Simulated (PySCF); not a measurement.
This PySCF input asks for the NMR shieldings of `C/C(=C\Cl)[CH2][GeH2][F]`, C4H8ClFGe; the geometry comes from GFN2-xTB.

```python
import basis_set_exchange as bse
import numpy as np
from pyscf import gto, dft
from pyscf.prop import nmr

atoms = """
C     1.149839   -1.151848   -0.123881
C     0.756039    0.283434   -0.245401
C     1.554451    1.303982    0.044364
Cl    3.179957    1.130175    0.598075
C    -0.640550    0.533855   -0.714420
Ge   -2.018117   -0.059076    0.604372
F    -2.306424   -1.757939    0.259674
H     2.130825   -1.255539    0.329746
H     0.414131   -1.684363    0.482258
H     1.164377   -1.618941   -1.108161
H     1.250294    2.335164   -0.047076
H    -0.793623    1.589894   -0.933143
H    -0.831014   -0.034764   -1.627318
H    -3.402923    0.503103    0.405734
H    -1.611677   -0.109146    2.053266
"""
names = dict.fromkeys(["C", "Cl", "Ge", "F", "H"], "pcSseg-1")
basis = {el: gto.basis.parse(bse.get_basis(n, elements=[el], fmt="nwchem")) for el, n in names.items()}
mol = gto.M(atom=atoms, basis=basis, charge=0, verbose=0)
mf = dft.RKS(mol, xc="PBE0")
mf.grids.level = 2
mf.grids.alignment = dft.numint.BLKSIZE   # the property module wants whole blocks of grid points
mf.conv_tol = 1e-9
mf.kernel()

calc = nmr.RKS(mf)   # GIAO
C = mf.mo_coeff
Co = C[:, mf.mo_occ > 0]
resp = mf.gen_response(singlet=True, hermi=2)
def vind(x):   # induced exchange potential for any number of trial vectors
    d = np.einsum("pi,xij,qj->xpq", C, 2 * x.reshape(-1, C.shape[1], Co.shape[1]), Co, optimize=True)
    return np.einsum("xpq,pi,qj->xij", resp(d - d.transpose(0, 2, 1)), C, Co, optimize=True).ravel()
mo1, _ = nmr.rhf.solve_mo1(calc, with_cphf=vind)
sigma = calc.kernel(mo1)
for i, s in enumerate(sigma):   # ppm
    w = np.linalg.eigvalsh((s + s.T) / 2)
    print("%2d %-2s iso %8.1f  s11 %8.1f  s22 %8.1f  s33 %8.1f" % (i, mol.atom_pure_symbol(i), w.mean(), *w))
```

**Question.** Give the expected output.

**Answer.** 
```
 0 C  iso    165.9  s11    150.7  s22    164.4  s33    182.7
 1 C  iso     43.1  s11    -70.3  s22     43.5  s33    156.2
 2 C  iso     63.4  s11    -24.3  s22    105.3  s33    109.3
 3 Cl iso    765.6  s11    558.6  s22    780.9  s33    957.2
 4 C  iso    154.0  s11    142.7  s22    148.6  s33    170.5
 5 Ge iso   1283.1  s11   1139.2  s22   1266.7  s33   1443.5
 6 F  iso    415.0  s11    370.9  s22    406.5  s33    467.7
 7 H  iso     28.8  s11     23.0  s22     30.0  s33     33.5
 8 H  iso     29.8  s11     24.1  s22     30.4  s33     34.8
 9 H  iso     30.0  s11     26.2  s22     27.3  s33     36.4
10 H  iso     25.9  s11     20.5  s22     27.4  s33     29.6
11 H  iso     29.6  s11     24.6  s22     29.5  s33     34.6
12 H  iso     29.3  s11     25.6  s22     27.9  s33     34.5
13 H  iso     26.0  s11     19.0  s22     21.5  s33     37.6
14 H  iso     26.3  s11     20.9  s22     21.6  s33     36.2
```

These numbers come from an equivalent density-fitted implementation of the same equations, which agrees with the script to about 0.01 ppm for H and up to a few tenths of a ppm for heavy atoms, so last digits may differ.

Relativistic effects, spin–orbit coupling among them, are left out; they matter for Ge and for the light atoms bonded to it.

Size and cost of the density-fitted run: 190 basis functions, 58 s wall time on 1 thread of an Arm Neoverse N1, shared host; peak memory 0.99 GiB.
